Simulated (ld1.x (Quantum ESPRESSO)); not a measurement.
Pseudopotential generation for Mo: PAW, PBE, scalar-relativistic.

| Property | Result |
| --- | --- |
| Element | Mo (Z = 42) |
| Generator | ld1.x (Quantum ESPRESSO) 7.5 |
| Type | PAW |
| Functional | PBE |
| Relativity | scalar-relativistic |
| Frozen core | [Ar] 3d10 |
| Valence charge | 14 |
| Reference configuration | 4s2 4p6 4d5.5 5s0.5 5p0 |
| Partial waves | 4s (bound): rcut 1.65, rcutus 1.75 bohr; 5s (bound): rcut 1.65, rcutus 1.75 bohr; 4p (bound): rcut 1.85, rcutus 2.05 bohr; 5p (bound, empty): rcut 1.85, rcutus 2.05 bohr; 4d (bound): rcut 1.25, rcutus 1.55 bohr; 4d channel at 0.7 Ry: rcut 1.25, rcutus 1.55 bohr |
| Local potential | all-electron potential smoothed inside 1.20 bohr (lloc = -2) |
| Core correction | Bessel-smoothed model core inside 1.25 bohr |
| Augmentation charge | BESSEL, radius 1.10 bohr |

(1) Is the overlap operator S = 1 + Σ q|β⟩⟨β| positive definite (Bessel basis up to 400 Ry)?

(2) Tests: 4s2 4p6 4d5 5s1 5p0; 4s2 4p6 4d5 5s0 5p0; 4s2 4p6 4d4 5s0 5p0; 4s2 4p6 4d6 5s0 5p0; 4s2 4p6 4d4 5s2 5p0; 4s2 4p6 4d2 5s0 5p0; 4s1 4p6 4d5 5s1 5p0. Which has the largest error in its energy relative to the reference configuration, and how large is it?

## Answers

(1) No: its lowest eigenvalue is -0.072, in the p channel, so the generalised eigenproblem breaks down once the basis is large enough.

(2) 4s2 4p6 4d2 5s0 5p0, with +30 meV (all-electron minus pseudo) on +88.32 eV.

The ghost test of this file was not conclusive. Its overlap operator is not positive definite in a basis up to 400 Ry (lowest eigenvalue p -0.07), so the file is unfit for use: the generalised eigenproblem breaks down once the basis is large enough, and its test numbers describe a broken file.

Timing: the calculation behind this took 1.8 s of wall time on one thread (processor not recorded).
